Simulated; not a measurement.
Results of a calculation; reference values are marked as such.
No, configuration [Rn] 5f14 6d1 7s1 (not the ground configuration).

Level of theory: Dirac Kohn-Sham, PBEsol, spin-unpolarised, spherical densities, point nucleus; open shells fill j = l - 1/2 first (a radial shooting solver on a logarithmic mesh with Libxc functionals).

Energy parts (eV):
part                       energy
total                 -1001470.39
kinetic                1320223.09
electron-nucleus      -2673916.41
Hartree                 367885.10
exchange-correlation    -15662.17

Orbitals (lengths in bohr, moments of r in powers of bohr; r(max) is where P^2 peaks):
\begin{tabular}{lrrr}
orbital & occ. & eigenvalue (eV) & r(max) \\ \hline
1s1/2 & 2 & -149952.7 & 0.006597 \\
2s1/2 & 2 & -29167.61 & 0.04102 \\
2p1/2 & 2 & -28194.29 & 0.02829 \\
2p3/2 & 4 & -21697.76 & 0.03865 \\
3s1/2 & 2 & -7590.209 & 0.1167 \\
3p1/2 & 2 & -7152.183 & 0.1074 \\
3p3/2 & 4 & -5614.956 & 0.1277 \\
3d3/2 & 4 & -4959.291 & 0.09730 \\
3d5/2 & 6 & -4669.394 & 0.1025 \\
4s1/2 & 2 & -2040.921 & 0.2587 \\
4p1/2 & 2 & -1838.695 & 0.2540 \\
4p3/2 & 4 & -1417.573 & 0.2921 \\
4d3/2 & 4 & -1108.345 & 0.2785 \\
4d5/2 & 6 & -1034.688 & 0.2889 \\
4f5/2 & 6 & -627.0383 & 0.2400 \\
4f7/2 & 8 & -606.3331 & 0.2444 \\
5s1/2 & 2 & -471.1358 & 0.5240 \\
5p1/2 & 2 & -387.0430 & 0.5340 \\
5p3/2 & 4 & -275.8876 & 0.6094 \\
5d3/2 & 4 & -155.4672 & 0.6422 \\
5d5/2 & 6 & -139.2125 & 0.6656 \\
6s1/2 & 2 & -63.6619 & 1.097 \\
6p1/2 & 2 & -38.7056 & 1.188 \\
6p3/2 & 4 & -22.2087 & 1.420 \\
5f5/2 & 6 & -6.9593 & 0.7779 \\
5f7/2 & 8 & -4.6297 & 0.7953 \\
7s1/2 & 1 & -4.3347 & 3.098 \\
6d3/2 & 1 & -0.6812 & 2.297 \\
6d5/2 & 0 & -0.3615 & 2.714 \\
\end{tabular}

The highest occupied level is 6d3/2 at -0.681 eV. Summed over all electrons, <r^2> = 92.72 bohr^2, which gives a Langevin (diamagnetic) susceptibility term of -73.4 x 10^-6 cm^3/mol. The density falls to 0.001 e/bohr^3 at r = 4.86 bohr.

Run on one thread of a shared host, so times are rough (Intel(R) Xeon(R) Platinum 8375C CPU @ 2.90GHz): 0.27 s of CPU time, 0.27 s wall, 18 iterations on 2728 mesh points.
